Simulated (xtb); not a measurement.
xtb input:

```bash
xtb mol.xyz --gfn 2 --ohess tight --chrg 0 --uhf 1
```
mol.xyz:
```
17

C      2.62497123    -0.31978509    -0.04430833
C      1.23581549    -0.79975030    -0.18910505
C      0.08919656    -0.07459836    -0.29038745
C      0.11712517     1.45005165    -0.26063711
C     -1.24536316    -0.74225718    -0.51401606
C     -2.12515306    -0.65112188     0.74275728
H      3.10760534    -0.94022493     0.80733170
H      3.26049236    -0.51665270    -0.90016418
H      2.73875901     0.74260658     0.27999508
H     -0.49534314     1.86267336    -1.03219442
H      1.10716882     1.88042304    -0.28934108
H     -0.37867417     1.77504826     0.74489099
H     -1.74117956    -0.20975431    -1.36841708
H     -1.13718602    -1.73733031    -0.73304276
H     -2.40173688     0.40637900     0.99483331
H     -1.67068767    -1.03112023     1.57724384
H     -3.09915283    -1.11899681     0.58303860
```

Task: Predict the final energy.

Result: -18.34174 Eh (GFN2-xTB).
